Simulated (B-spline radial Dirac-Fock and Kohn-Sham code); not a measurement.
Compton profile of Np⁵⁺

System: Np⁵⁺, [Rn] 7s2 (an excited configuration).

Input of the calculation (task.json; shells as n, l, electrons):

```json
{"items": [{
  "Z": 93,
  "q": 5,
  "cfg": [[1, 0, 2], [2, 0, 2], [2, 1, 6], [3, 0, 2], [3, 1, 6], [3, 2, 10], [4, 0, 2], [4, 1, 6], [4, 2, 10], [4, 3, 14], [5, 0, 2], [5, 1, 6], [5, 2, 10], [6, 0, 2], [6, 1, 6], [7, 0, 2]],
  "A": 237,
  "rrms": 5.7436,
  "do": ["scatter"],
  "s": [0.0, 0.05, 0.1, 0.15, 0.2, 0.25, 0.3, 0.35, 0.4, 0.45, 0.5, 0.6, 0.7, 0.8, 0.9, 1.0, 1.1, 1.2, 1.4, 1.6, 1.8, 2.0, 2.5, 3.0, 3.5, 4.0, 5.0, 6.0],
  "pz": [0, 0.1, 0.14, 0.18, 0.25, 0.34, 0.46, 0.62, 0.84, 1.1, 1.5, 2.1, 2.8, 3.8, 5.2, 7.0, 9.5, 13.0, 18.0, 24.0, 32.0],
  "hv_scatter": [2000, 8047.8, 17479.3, 20000, 30000, 200000, 500000, 1000000]
}]}
```

Command: `python xray_run.py task.json out`

Method: the impulse approximation on relativistic Hartree-Fock (Dirac-Fock) wave functions, averaged over the configuration. Computed with a radial atomic solver. pz is in atomic units of momentum; subshell profiles are per electron, for a selection of subshells; open shells are spread over both j values by their weights.

```csv
pz,J total,J 4p3/2,J 4d3/2,J 4d5/2,J 7s1/2
0.34,9.447,0.0785,0.0578,0.0595,0.539
0.46,8.922,0.0785,0.0578,0.0595,0.351
0.62,8.312,0.0785,0.0578,0.0595,0.185
0.84,7.658,0.0784,0.0578,0.0595,0.113
1.1,6.949,0.0783,0.0578,0.0595,0.108
1.5,5.891,0.0778,0.0578,0.0595,0.0606
2.1,4.892,0.0760,0.0577,0.0594,0.0150
2.8,4.113,0.0717,0.0573,0.0589,0.0127
3.8,3.103,0.0611,0.0554,0.0567,0.00415
5.2,2.336,0.0410,0.0487,0.0492,0.00157
7,1.806,0.0189,0.0345,0.0337,0.000973
9.5,1.199,0.00681,0.0154,0.0143,0.000213
13,0.7043,0.00569,0.00394,0.00361,0.000163
18,0.3871,0.00300,0.00228,0.00238,3.87e-05
24,0.2125,0.000707,0.00184,0.00180,1.72e-05
32,0.1084,0.000388,0.000806,0.000724,1.18e-05
```

Problem. What is the peak value J(0), and which subshell contributes most to it?

Solution. J(0) = 10.40. The 7s1/2 subshell gives the largest part, 18 %.

Mean momentum ⟨p⟩ by subshell (a.u.): 1s1/2 114, 2s1/2 40.4, 2p1/2 52.3, 2p3/2 41.9, 3s1/2 20.0, 3p1/2 23.8, 3p3/2 20.6, 3d3/2 24.8, 3d5/2 23.8, 4s1/2 10.7, 4p1/2 12.0, 4p3/2 10.7, 4d3/2 12.1, 4d5/2 11.7, 4f5/2 12.8, 4f7/2 12.6, 5s1/2 5.38, 5p1/2 5.80, 5p3/2 5.21, 5d3/2 5.33, 5d5/2 5.16, 6s1/2 2.58, 6p1/2 2.67, 6p3/2 2.38, 7s1/2 1.31.
